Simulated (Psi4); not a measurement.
The Psi4 input:
```
memory 2 GB

molecule {
0 1
  Si    0.06685327   -0.42675674    0.00274181
  O    -0.16591088    1.05908930   -0.00680439
  H    -0.98465592   -1.43401683   -0.00031696
  H     1.37599714   -1.06410322    0.01636676
}

set basis def2-svpd
set scf_type pk
set puream true
set d_convergence 1e-8
set dft_radial_points 99
set dft_spherical_points 590

energy('cam-b3lyp')
print_variables()
```

Problem. What does this run give for the total energy, number of basis functions, dipole moment, nuclear repulsion energy?

Solution. 
| Item | Result |
|---|---|
| total energy | -365.7303 Eh |
| number of basis functions | 63 |
| dipole moment | 3.91 D |
| nuclear repulsion energy | 53.0306 Eh |
